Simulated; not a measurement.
Gas-phase electronic energies from the program, PBE0-D4/def2-TZVP geometries. CBS: MP2 limit from def2 TZ/QZ plus the TZ coupled-cluster correction, frozen cores. This one scheme is used for every species. DFT in def2-TZVPP. B3LYP here is the variant with VWN-RPA as its local correlation; programs differ in this. HSE06 is defined as in plane-wave codes.

Reaction (ligand exchange at the Si–F bond): `F[SiH](F)C(F)(F)F` + HCl → `F[SiH](Cl)C(F)(F)F` + H–F

```json
{"level": "LDA (SPW92)", "ΔE (kJ/mol)": "41.4", "difference from CCSD(T)/CBS": "-2.5"}
{"level": "PBE-D4", "ΔE (kJ/mol)": "37.5", "difference from CCSD(T)/CBS": "-6.4"}
{"level": "revPBE-D4", "ΔE (kJ/mol)": "34.8", "difference from CCSD(T)/CBS": "-9.1"}
{"level": "BLYP-D4", "ΔE (kJ/mol)": "47.1", "difference from CCSD(T)/CBS": "3.2"}
{"level": "B97M-V", "ΔE (kJ/mol)": "49.4", "difference from CCSD(T)/CBS": "5.5"}
{"level": "PBE0-D4", "ΔE (kJ/mol)": "38.0", "difference from CCSD(T)/CBS": "-5.9"}
{"level": "B3LYP-D4", "ΔE (kJ/mol)": "47.6", "difference from CCSD(T)/CBS": "3.7"}
{"level": "r2SCANh-D4", "ΔE (kJ/mol)": "45.3", "difference from CCSD(T)/CBS": "1.4"}
{"level": "r2SCAN0-D4", "ΔE (kJ/mol)": "44.6", "difference from CCSD(T)/CBS": "0.7"}
{"level": "HSE06-D4", "ΔE (kJ/mol)": "37.7", "difference from CCSD(T)/CBS": "-6.2"}
{"level": "BHLYP-D4", "ΔE (kJ/mol)": "49.9", "difference from CCSD(T)/CBS": "6.0"}
{"level": "CAM-B3LYP-D4", "ΔE (kJ/mol)": "53.0", "difference from CCSD(T)/CBS": "9.1"}
{"level": "ωB97X-V", "ΔE (kJ/mol)": "46.6", "difference from CCSD(T)/CBS": "2.7"}
{"level": "ωB97M-V", "ΔE (kJ/mol)": "45.6", "difference from CCSD(T)/CBS": "1.7"}
{"level": "B2PLYP", "ΔE (kJ/mol)": "51.2", "difference from CCSD(T)/CBS": "7.3"}
{"level": "PBE-QIDH", "ΔE (kJ/mol)": "42.2", "difference from CCSD(T)/CBS": "-1.7"}
{"level": "PBE", "ΔE (kJ/mol)": "41.0", "difference from CCSD(T)/CBS": "-2.9"}
{"level": "revPBE", "ΔE (kJ/mol)": "41.2", "difference from CCSD(T)/CBS": "-2.7"}
{"level": "BLYP", "ΔE (kJ/mol)": "54.3", "difference from CCSD(T)/CBS": "10.4"}
{"level": "r2SCAN", "ΔE (kJ/mol)": "46.8", "difference from CCSD(T)/CBS": "2.9"}
{"level": "B3LYP", "ΔE (kJ/mol)": "53.4", "difference from CCSD(T)/CBS": "9.5"}
{"level": "r2SCANh", "ΔE (kJ/mol)": "46.3", "difference from CCSD(T)/CBS": "2.4"}
{"level": "r2SCAN0", "ΔE (kJ/mol)": "45.7", "difference from CCSD(T)/CBS": "1.8"}
{"level": "HSE06", "ΔE (kJ/mol)": "40.8", "difference from CCSD(T)/CBS": "-3.1"}
{"level": "BHLYP", "ΔE (kJ/mol)": "55.5", "difference from CCSD(T)/CBS": "11.6"}
{"level": "CAM-B3LYP", "ΔE (kJ/mol)": "56.4", "difference from CCSD(T)/CBS": "12.5"}
{"level": "LC-ωPBE", "ΔE (kJ/mol)": "46.3", "difference from CCSD(T)/CBS": "2.4"}
{"level": "RPA@PBE/def2-TZVPP", "ΔE (kJ/mol)": "51.9", "difference from CCSD(T)/CBS": "8.0"}
{"level": "HF/def2-SVP", "ΔE (kJ/mol)": "48.9", "difference from CCSD(T)/CBS": "5.0"}
{"level": "MP2/def2-SVP", "ΔE (kJ/mol)": "43.9", "difference from CCSD(T)/CBS": "0.0"}
{"level": "CCSD/def2-SVP", "ΔE (kJ/mol)": "46.7", "difference from CCSD(T)/CBS": "2.8"}
{"level": "CCSD(T)/def2-SVP", "ΔE (kJ/mol)": "45.5", "difference from CCSD(T)/CBS": "1.6"}
{"level": "MP2/def2-TZVPP", "ΔE (kJ/mol)": "43.7", "difference from CCSD(T)/CBS": "-0.2"}
{"level": "CCSD/def2-TZVPP", "ΔE (kJ/mol)": "51.3", "difference from CCSD(T)/CBS": "7.4"}
{"level": "CCSD(T)/def2-TZVPP", "ΔE (kJ/mol)": "48.6", "difference from CCSD(T)/CBS": "4.7"}
{"level": "HF/def2-QZVPP", "ΔE (kJ/mol)": "62.6", "difference from CCSD(T)/CBS": "18.7"}
{"level": "SCS-MP2/def2-QZVPP", "ΔE (kJ/mol)": "47.6", "difference from CCSD(T)/CBS": "3.7"}
{"level": "HF/CBS(def2)", "ΔE (kJ/mol)": "62.8", "difference from CCSD(T)/CBS": "18.9"}
{"level": "MP2/CBS(def2)", "ΔE (kJ/mol)": "39.0", "difference from CCSD(T)/CBS": "-4.9"}
{"level": "CCSD/CBS(def2)", "ΔE (kJ/mol)": "46.6", "difference from CCSD(T)/CBS": "2.7"}
{"level": "CCSD(T)/CBS", "ΔE (kJ/mol)": "43.9", "difference from CCSD(T)/CBS": "0"}
```

Largest T1 diagnostic among the species: 0.013.

The D4 term adds −5.9 kJ/mol with B3LYP and −3.2 kJ/mol with PBE0; it sums over pairs of atoms, weighted by their polarisabilities, and B3LYP, whose exchange is more repulsive, gets the larger term. Leaving LDA and LC-ωPBE aside and taking each functional with its dispersion term where it has one, the values spread over 18.2 kJ/mol, from revPBE-D4 to CAM-B3LYP-D4. In def2-TZVPP, CCSD(T) changes the Hartree–Fock value by −12.0 kJ/mol (the triples alone add −2.7 kJ/mol) and MP2 changes it by −17.0 kJ/mol.

CCSD(T)/CBS has its own doubt, a few kJ/mol and more with outer-core shells, so smaller differences from it don't rank the levels.

Wall-clock times of runs on species here (2 to 8 atoms): CCSD(T)/def2-QZVPP single point (2 runs), 0.75 to 0.95 s each on 2 threads; BHLYP-D4/def2-TZVPP single point (4 runs), 0.2 to 4.1 s each on 2 to 4 threads; LC-wPBE/def2-TZVPP single point, 2.2 s on 4 threads; wB97X-V/def2-TZVPP single point (4 runs), 0.4 to 9.5 s each on 2 to 4 threads; wB97M-V/def2-TZVPP single point (4 runs), 0.55 to 14 s each on 2 to 4 threads; CCSD(T)/def2-TZVPP single point (4 runs), 0.25 s to 5.8 min each on 2 to 4 threads. The processor was Arm Neoverse V2 (where recorded). Some hosts were shared, so the times are rough. The program was a development build.
